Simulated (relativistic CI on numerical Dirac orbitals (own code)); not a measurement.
Line list: Electric-dipole lines, Bh LXVI

Method of calculation: Dirac-Coulomb-Breit CI, KLI orbitals optimised for each configuration, QED by a radiative potential, unscaled Slater integrals (own radial code, finite nucleus).

Configurations in the expansion (outside the closed core [Ar] 3d10): 4s2.4p6.4d6, 4s2.4p6.4d5.4f, 4s2.4p5.4d7, 4s2.4p4.4d8, 4s.4p6.4d7, 4s.4p6.4d6.4f, 4p6.4d8, 4s2.4p6.4d5.5s, 4s.4p5.4d8, 4s2.4p6.4d5.5d, 4s2.4p4.4d7.5s, 4s2.4p6.4d4.5s2, 4s2.4p6.4d5.6s, 4s.4p6.4d6.5s, 4s.4p6.4d5.5s2, 4p6.4d7.5s. Levels of other configurations are missing.

```tsv
λ vac (Å)	Lower	Upper	A (s⁻¹)	log gf	S velocity/length
22.947	4s2.4p6.4d6 3P_2 [2]	4s2.4p6.4d5.4f 3D°_1 [158]	2.42e+12	-0.24	0.77
23.288	4s2.4p6.4d6 3P_2 [2]	4s2.4p6.4d5.4f 3D°_2 [147]	7.47e+11	-0.52	0.75
23.329	4s2.4p6.4d6 3F_4 [1]	4s2.4p6.4d5.4f 3F°_4 [140]	8.08e+11	-0.23	0.78
23.336	4s2.4p6.4d6 3F_4 [1]	4s2.4p6.4d5.4f 3D°_3 [139]	8.06e+12	0.66	0.73
23.370	4s2.4p6.4d6 3P_2 [2]	4s2.4p6.4d5.4f 3D°_1 [145]	8.10e+12	0.30	0.76
23.501	4s2.4p6.4d6 3P_2 [2]	4s2.4p6.4d5.4f 3P°_1 [143]	2.13e+12	-0.28	0.78
23.517	4s2.4p6.4d6 3F_4 [1]	4s2.4p6.4d5.4f 3F°_4 [134]	1.07e+13	0.90	0.77
23.524	4s2.4p6.4d6 3P_0 [3]	4s2.4p6.4d5.4f 3D°_1 [158]	1.02e+13	0.40	0.78
23.527	4s2.4p6.4d6 3P_2 [2]	4s2.4p6.4d5.4f 3P°_2 [141]	1.32e+12	-0.26	0.74
23.563	4s2.4p6.4d6 3P_2 [2]	4s2.4p6.4d5.4f 3D°_3 [139]	4.99e+12	0.46	0.80
23.569	4s2.4p6.4d6 3F_4 [1]	4s2.4p6.4d5.4f 3D°_3 [132]	4.27e+12	0.40	0.73
23.683	4s2.4p6.4d6 3P_2 [2]	4s2.4p6.4d5.4f 3D°_2 [136]	1.88e+12	-0.10	0.75
23.709	4s2.4p6.4d6 3F_4 [1]	4s2.4p6.4d5.4f 3F°_4 [126]	1.10e+12	-0.08	0.78
23.730	4s2.4p6.4d6 3P_2 [2]	4s2.4p6.4d5.4f 3D°_2 [135]	6.26e+12	0.42	0.75
23.800	4s2.4p6.4d6 3P_2 [2]	4s2.4p6.4d5.4f 3D°_3 [132]	4.54e+12	0.43	0.75
23.906	4s2.4p6.4d6 3P_2 [2]	4s2.4p6.4d5.4f 3D°_3 [129]	1.20e+12	-0.14	0.77
23.920	4s2.4p6.4d6 3P_2 [2]	4s2.4p6.4d5.4f 3F°_2 [128]	7.83e+11	-0.47	0.74
23.928	4s2.4p6.4d6 3F_4 [1]	4s2.4p6.4d5.4f 3G°_5 [119]	8.58e+12	0.91	0.76
24.046	4s2.4p6.4d6 3F_4 [1]	4s2.4p6.4d5.4f 5G°_5 [117]	3.64e+11	-0.46	0.77
24.100	4s2.4p6.4d6 3F_4 [1]	4s2.4p6.4d5.4f 3G°_5 [116]	2.67e+11	-0.59	0.80
27.731	4s2.4p6.4d6 3G_5 [7]	4s2.4p5.4d7 3F°_4 [181]	8.94e+11	-0.03	0.71
27.799	4s2.4p6.4d6 3H_6 [8]	4s2.4p5.4d7 3G°_5 [180]	1.08e+12	0.14	0.71
28.044	4s2.4p6.4d6 5D_4 [5]	4s2.4p5.4d7 3F°_3 [172]	4.85e+11	-0.40	0.75
28.056	4s2.4p6.4d6 3F_4 [1]	4s2.4p5.4d7 3D°_3 [54]	6.28e+11	-0.28	0.76
28.237	4s2.4p6.4d6 3F_4 [1]	4s2.4p5.4d7 3F°_4 [52]	4.51e+11	-0.31	1.00
28.296	4s2.4p6.4d6 5D_3 [4]	4s2.4p5.4d7 3D°_2 [168]	7.34e+11	-0.36	0.79
28.323	4s2.4p6.4d6 3H_6 [8]	4s2.4p5.4d7 3H°_6 [174]	9.39e+11	0.17	0.78
28.334	4s2.4p6.4d6 5D_3 [4]	4s2.4p5.4d7 5D°_3 [165]	5.35e+11	-0.35	0.84
28.471	4s2.4p6.4d6 3F_4 [1]	4s2.4p5.4d7 3F°_4 [50]	2.18e+11	-0.62	0.90
28.478	4s2.4p6.4d6 3G_5 [7]	4s2.4p5.4d7 3H°_5 [170]	8.46e+11	0.05	0.84
28.526	4s2.4p6.4d6 3P_2 [2]	4s2.4p5.4d7 3P°_2 [53]	5.63e+11	-0.46	0.77
28.537	4s2.4p6.4d6 5D_4 [5]	4s2.4p5.4d7 5D°_4 [162]	7.00e+11	-0.11	0.83
28.673	4s2.4p6.4d6 5D_1 [6]	4s2.4p5.4d7 3D°_2 [163]	7.23e+11	-0.35	0.80
28.815	4s2.4p6.4d6 5D_3 [4]	4s2.4p5.4d7 5F°_4 [161]	3.74e+11	-0.38	0.83
29.115	4s2.4p6.4d6 3F_4 [1]	4s2.4p5.4d7 3G°_5 [48]	5.34e+11	-0.13	0.89
29.201	4s2.4p6.4d6 5D_4 [5]	4s2.4p5.4d7 5G°_5 [155]	3.17e+11	-0.35	0.83
29.435	4s2.4p6.4d6 3G_5 [7]	4s2.4p5.4d7 3H°_6 [159]	3.60e+11	-0.22	0.86
30.010	4s2.4p6.4d6 5D_3 [4]	4s2.4p6.4d5.4f 3F°_4 [140]	6.13e+11	-0.13	0.69
30.207	4s2.4p6.4d6 5D_4 [5]	4s2.4p6.4d5.4f 3G°_5 [137]	8.36e+11	0.10	0.68
30.416	4s2.4p6.4d6 3G_5 [7]	4s2.4p6.4d5.4f 3H°_6 [142]	8.79e+11	0.20	0.69
30.641	4s2.4p6.4d6 5D_3 [4]	4s2.4p6.4d5.4f 3F°_4 [126]	5.13e+11	-0.19	0.65
30.657	4s2.4p6.4d6 3H_6 [8]	4s2.4p6.4d5.4f 3I°_7 [138]	1.04e+12	0.34	0.69
30.903	4s2.4p6.4d6 1G_4 [13]	4s2.4p6.4d5.4f 3G°_5 [149]	4.86e+11	-0.12	0.62
31.075	4s2.4p6.4d6 3F_4 [1]	4s2.4p6.4d5.4f 3G°_5 [43]	5.04e+11	-0.10	0.62
31.300	4s2.4p6.4d6 3P_2 [2]	4s2.4p6.4d5.4f 3F°_3 [44]	3.30e+11	-0.47	0.61
```

Terms are leading LS components. Brackets give the number of a level in order of energy, since labels repeat. The list gives strong lines, with weight on those to low levels, among the lowest 200 of 2774 levels, so that lines to higher ones, which can be the strongest, are missing. Levels whose partners in the same complex of configurations lie outside the list can be far off, and so can their lines. Rates are taken at the computed energies, electric ones in the length gauge. A velocity-to-length ratio far from 1 marks an uncertain rate.

At this charge energies of transitions that change n are usually good to better than 1 %, and those within a shell (Δn = 0) to a few per cent.

LS names give the leading component of a level, which can be under half, so a name can repeat, a term be missing and a line seem to break the LS rules.

The run behind this took 2.6 s on one thread (processor not recorded).
